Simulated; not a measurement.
A geometry optimisation was started from the structure below. MgCl2 (intended: SMILES [Cl][Mg][Cl]), every atom displaced at random, sigma 0.10 A.

```xyz
3

Mg     0.0207    -0.0080     0.0966
Cl     1.4981     0.2943    -1.5488
Cl    -1.5188    -0.2863     1.4522
```
Charge 0, spin multiplicity 1.

Problem. Where does a relaxation with frozen-core MP2/def2-TZVP, restricted as run take it?

Solution. After 4 energy evaluations the energy has fallen by 2.51 kcal/mol and the intended bonds are there. The end point (D∞h): minimum.

Final geometry:
```xyz
3

Mg     0.0002     0.0000     0.0002
Cl     1.5286     0.2941    -1.5197
Cl    -1.5289    -0.2941     1.5195
```

Frozen core orbitals: 11, fewer than the noble-gas cores hold. Bonds are judged by distance (1.2 times the sum of covalent radii, 1.32 for bridging hydrogen, 1.5 where pieces are held stiffly; atoms across a flat four-ring of two O, N, S or halogen bridges, and doubly bridged s-block atoms, are not joined).
